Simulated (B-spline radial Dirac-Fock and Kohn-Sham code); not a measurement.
# X-ray scattering factor of Lr⁶⁸⁺

System: Lr⁶⁸⁺, configuration [Ar] 3d10 4s2 4p5.

Input of the calculation (task.json; shells as n, l, electrons):

```json
{"items": [{
  "Z": 103,
  "q": 68,
  "cfg": [[1, 0, 2], [2, 0, 2], [2, 1, 6], [3, 0, 2], [3, 1, 6], [3, 2, 10], [4, 0, 2], [4, 1, 5]],
  "A": 266,
  "rrms": 5.9465,
  "do": ["scatter"],
  "s": [0.0, 0.05, 0.1, 0.15, 0.2, 0.25, 0.3, 0.35, 0.4, 0.45, 0.5, 0.6, 0.7, 0.8, 0.9, 1.0, 1.1, 1.2, 1.4, 1.6, 1.8, 2.0, 2.5, 3.0, 3.5, 4.0, 5.0, 6.0],
  "pz": [0, 0.1, 0.13, 0.18, 0.23, 0.31, 0.41, 0.54, 0.72, 0.95, 1.3, 1.7, 2.2, 2.9, 3.9, 5.2, 6.9, 9.1, 12.0, 16.0, 21.0],
  "hv_scatter": [1000, 5000, 8047.8, 10000, 30000, 50000, 100000, 1000000]
}]}
```

Run with: `python xray_run.py task.json out`

Model: Dirac-Fock orbitals of the configuration average with a finite nucleus. Program: a radial atomic solver. f₀ is the Fourier transform of the spherical electron density, S the Waller-Hartree incoherent function, and s = sin θ/λ. The electron scattering factor follows from the Mott-Bethe formula f_e = 0.023934 Å⁻¹·(Z − f₀)/s².

| s (Å⁻¹) | f₀ | S | f_e (Å) |
| --- | --- | --- | --- |
| 0 | 35.000 | 0.000 | – |
| 0.05 | 34.985 | 0.016 | 651.152 |
| 0.1 | 34.938 | 0.063 | 162.898 |
| 0.15 | 34.862 | 0.140 | 72.481 |
| 0.2 | 34.755 | 0.248 | 40.834 |
| 0.25 | 34.619 | 0.385 | 26.186 |
| 0.3 | 34.453 | 0.550 | 18.229 |
| 0.35 | 34.260 | 0.742 | 13.430 |
| 0.4 | 34.039 | 0.958 | 10.316 |
| 0.45 | 33.792 | 1.198 | 8.180 |
| 0.5 | 33.520 | 1.459 | 6.652 |
| 0.6 | 32.906 | 2.036 | 4.660 |
| 0.7 | 32.206 | 2.674 | 3.458 |
| 0.8 | 31.434 | 3.357 | 2.676 |
| 0.9 | 30.602 | 4.071 | 2.139 |
| 1 | 29.722 | 4.802 | 1.754 |
| 1.1 | 28.807 | 5.541 | 1.468 |
| 1.2 | 27.870 | 6.278 | 1.249 |
| 1.4 | 25.970 | 7.725 | 0.941 |
| 1.6 | 24.103 | 9.113 | 0.738 |
| 1.8 | 22.324 | 10.427 | 0.596 |
| 2 | 20.672 | 11.660 | 0.493 |
| 2.5 | 17.167 | 14.372 | 0.329 |
| 3 | 14.449 | 16.593 | 0.235 |
| 3.5 | 12.273 | 18.467 | 0.177 |
| 4 | 10.463 | 20.130 | 0.138 |
| 5 | 7.745 | 23.010 | 0.091 |
| 6 | 6.119 | 25.343 | 0.064 |

f₀ starts at the number of electrons, 35, and has fallen to half at s ≈ 2.45 Å⁻¹. The sum of ⟨r²⟩ over the electrons is 0.8360 bohr². For an ion f_e diverges as s goes to zero, because of the net charge.
